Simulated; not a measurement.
Calculated with an electronic-structure code (gas phase, PBE0-D4/def2-TZVP geometries, no zero-point term in ΔE). CBS: MP2 limit from def2 TZ/QZ plus the TZ coupled-cluster correction, frozen cores. This one scheme is used for every species. Functionals use def2-TZVPP. B3LYP here is the variant with VWN-RPA as its local correlation; programs differ in this. HSE06 is defined as in plane-wave codes. Each species was taken in one conformer, which may not be the lowest.

Reaction (formal exchange of groups at a B–B bond): `BBN` + `C=C[SiH3]` → `C=C([SiH3])BN` + BH₃

`BBN`:

Cartesian coordinates in Å:
```
B 0.429 -1.119 -0.737
B 0.055 0.416 -0.216
N -0.511 0.818 0.989
H 1.519 -1.600 -0.579
H -0.334 -1.778 -1.389
H 0.314 1.298 -1.003
H -0.699 1.781 1.209
H -0.772 0.186 1.727
```

`C=C[SiH3]`:

```xyz
9

C    -1.213    0.931    0.219
C     0.058    0.594    0.421
Si    0.842   -0.914   -0.333
H    -1.869    0.333   -0.408
H    -1.656    1.816    0.667
H     0.663    1.235    1.061
H     1.996   -0.537   -1.194
H    -0.172   -1.626   -1.156
H     1.351   -1.831    0.723
```

`C=C([SiH3])BN`:

```xyz
13

C    -0.824    1.702   -0.332
C    -0.256    0.507   -0.121
Si   -0.787   -0.938   -1.172
B     0.823    0.390    1.000
N     1.440   -0.816    1.319
H    -1.587    1.874   -1.088
H    -0.538    2.572    0.258
H     0.362   -1.483   -1.949
H    -1.859   -0.531   -2.119
H    -1.291   -2.057   -0.324
H     1.144    1.366    1.622
H     1.239   -1.692    0.864
H     2.134   -0.895    2.041
```

BH₃:

Z-matrix (Å, degrees):
```
B
H 1 1.193
H 1 1.193 2 120.0
H 1 1.193 2 120.0 3 180.0
```

```csv
level,ΔE (kJ/mol),difference from CCSD(T)/CBS
LDA (SPW92),-27.3,10.7
PBE-D4,-27.8,10.2
revPBE-D4,-31.8,6.2
BLYP-D4,-33.4,4.6
r2SCAN-D4,-32.1,5.9
B97M-V,-28.0,10.0
PBE0-D4,-31.3,6.7
B3LYP-D4,-34.8,3.2
r2SCANh-D4,-33.1,4.9
r2SCAN0-D4,-34.5,3.5
HSE06-D4,-31.2,6.8
BHLYP-D4,-38.7,-0.7
CAM-B3LYP-D4,-33.8,4.2
ωB97X-V,-33.0,5.0
ωB97M-V,-36.3,1.7
PBE-QIDH,-36.8,1.2
PBE,-22.2,15.8
revPBE,-19.0,19.0
BLYP,-22.1,15.9
PBE0,-26.2,11.8
B3LYP,-25.9,12.1
r2SCANh,-31.3,6.7
BHLYP,-31.3,6.7
LC-ωPBE,-26.0,12.0
RPA@PBE/def2-TZVPP,-41.4,-3.4
HF/def2-SVP,-37.3,0.7
MP2/def2-SVP,-45.9,-7.9
CCSD/def2-SVP,-36.3,1.7
CCSD(T)/def2-SVP,-38.6,-0.6
HF/def2-TZVPP,-35.2,2.8
MP2/def2-TZVPP,-46.8,-8.8
SCS-MP2/def2-TZVPP,-43.6,-5.6
CCSD/def2-TZVPP,-36.4,1.6
CCSD(T)/def2-TZVPP,-39.0,-1.0
HF/def2-QZVPP,-35.2,2.8
MP2/def2-QZVPP,-46.2,-8.2
SCS-MP2/def2-QZVPP,-42.9,-4.9
HF/CBS(def2),-35.2,2.8
MP2/CBS(def2),-45.8,-7.8
CCSD/CBS(def2),-35.4,2.6
CCSD(T)/CBS,-38.0,0
```

Largest T1 diagnostic among the species: 0.013.

In def2-TZVPP, CCSD(T) changes the Hartree–Fock value by −3.8 kJ/mol (the triples alone add −2.6 kJ/mol) and MP2 changes it by −11.6 kJ/mol. From BLYP to BHLYP (50 % exact exchange), in def2-TZVPP and without D4, ΔE moves by −9.2 kJ/mol. The D4 term adds −8.9 kJ/mol with B3LYP and −5.0 kJ/mol with PBE0; it sums over pairs of atoms, weighted by their polarisabilities, and B3LYP, whose exchange is more repulsive, gets the larger term.

CCSD(T)/CBS has its own doubt, a few kJ/mol and more with outer-core shells, so smaller differences from it don't rank the levels.

Wall-clock times of runs on species here (4 to 13 atoms): CCSD(T)/def2-SVP single point (4 runs), 0.3 to 6 s each; PBE-D4/def2-TZVPP single point (4 runs), 0.65 to 2.8 s each; LC-wPBE/def2-TZVPP single point (2 runs), 1.8 to 3.1 s each; r2SCANh-D4/def2-TZVPP single point (4 runs), 0.75 to 6 s each; wB97M-V/def2-TZVPP single point (4 runs), 1.5 to 13 s each; PBE0-D4/def2-TZVP vibrational analysis (4 runs), 3.5 s to 3.3 min each. They ran on 2 to 4 threads of Arm Neoverse V1 (where recorded). Some hosts were shared, so the times are rough. The program was a development build.
